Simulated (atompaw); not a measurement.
## LDA (PW92) PAW (atompaw) dataset for Os, scalar-relativistic all-electron reference.

| Property | Result |
| --- | --- |
| Element | osmium (Os) |
| Generator | atompaw 4.2.0.5 |
| Type | PAW |
| Functional | LDA (PW92) |
| Relativity | scalar-relativistic |
| Frozen core | [Kr] 4d10 4f14 5s2 |
| Valence charge | 14 |
| Reference configuration | 5p6 5d6 6s2 6p0 |
| Partial waves | 6s (bound): rc 2.45 bohr; 6s channel at -0.1 Ry: rc 2.70 bohr; 5p (bound): rc 1.30 bohr; 6p (bound, empty): rc 2.70 bohr; 5d (bound): rc 2.70 bohr; 5d channel at 0.15 Ry: rc 2.70 bohr |
| Local potential | vpsmatchnc scheme with l = 3 at -0.5 Ry, radius 2.50 bohr |
| Core correction | smooth core density matched at 2.50 bohr |
| Augmentation charge | gaussian compensation charge, radius 2.10 bohr; PAW radius 2.70 bohr; waves and projectors: custom polynom vanderbiltortho |

All-electron outer shells of the reference configuration (LDA (PW92), scalar-relativistic, ld1.x):

```tsv
shell	level (eV)	outermost node (bohr)	outermost maximum (bohr)
5s	-91.84	0.51	0.91
4f	-52.29	–	0.40
5p	-51.05	0.55	1.03
5d	-6.46	0.60	1.36
6s	-6.38	1.20	2.48
6p	-1.39	1.43	3.51
```

Question: Does the generator finish with these settings?

Answer: No. atompaw 4.2.0.5 stopped with "atompaw: The overlap operator has at least one negative eigenvalue!": the overlap operator built from these waves and projectors is not positive definite.

The atompaw run behind this lasted 16 s of wall time on one thread (processor not recorded).
